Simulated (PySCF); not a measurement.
Someone meant to run M06/6-31G* in PySCF on AsF3, charge +1, doublet, geometry from GFN2-xTB (a state made from the parent by changing its charge; the spin is typed, not shown lowest).

Input for PySCF:
```python
from pyscf import gto, scf, dft

mol = gto.Mole()
mol.atom = '''
F 
As 1 1.694518
F  2 1.694518 1 98.291705
F  2 1.694518 1 98.291705 3 99.701488
'''
mol.basis = '6-31g*'
mol.charge = 1
mol.verbose = 4
mol.build()

mf = dft.UKS(mol)
mf.xc = 'm06'
mf.kernel()
```

Output, abridged:

```
Traceback (most recent call last):
  File "input.py", line 13, in <module>
  File "site-packages/pyscf/gto/mole.py", line 2604, in build
  File "site-packages/pyscf/gto/mole.py", line 2392, in nelec
RuntimeError: Electron number 59 and spin 0 are not consistent
Note mol.spin = 2S = Nalpha - Nbeta, not 2S+1
```

Question: What went wrong, and how is it mended?

Answer: spin was left out for an open shell. The program stops before any SCF cycle: `RuntimeError: Electron number 59 and spin 0 are not consistent`. Mend: spin=1.
```diff
 mol.charge = 1
+mol.spin = 1
 mol.build()
```
The mended run converges to -2534.58939 Eh.
